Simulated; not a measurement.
`BC(F)CN=C` → `C=CB(N)CF`  (isomerisation)

Computed with an electronic-structure code on PBE0-D4/def2-TZVP structures; ΔE is electronic, products minus reactants. CBS: MP2 limit from def2 TZ/QZ plus the TZ coupled-cluster correction, frozen cores. DFT in def2-TZVPP. B3LYP here is the variant with VWN-RPA as its local correlation; programs differ in this. Each species was taken in one conformer, which may not be the lowest.

| level | ΔE (kJ/mol) |
| --- | --- |
| B3LYP-D4 | -255.8 |
| B2PLYP | -255.0 |
| PBE | -252.2 |
| SCS-MP2/def2-TZVPP | -248.7 |

Problem. What does CCSD(T)/CBS give? (Best estimate.)

Solution. The program gave: -256.8 kJ/mol. The listed levels differ from it by 1.0, 1.8, 4.6, 8.1 kJ/mol.

Largest T1 diagnostic among the species: 0.012.

From PBE to PBE0 (25 % exact exchange), in def2-TZVPP and without D4, ΔE moves by −3.3 kJ/mol. In def2-TZVPP, CCSD(T) changes the Hartree–Fock value by −8.2 kJ/mol (the triples alone add −0.1 kJ/mol) and MP2 changes it by −13.9 kJ/mol.

CCSD(T)/CBS has its own doubt, a few kJ/mol and more with outer-core shells, so smaller differences from it don't rank the levels.

Wall-clock times of runs on species here (13 atoms): PBE0-D4/def2-TZVPP single point (2 runs), 3.2 to 3.5 s each; CCSD(T)/def2-TZVPP single point (2 runs), 5.8 to 6.4 min each. They ran on 4 threads of Arm Neoverse V1. The hosts were shared, and the program was a development build.
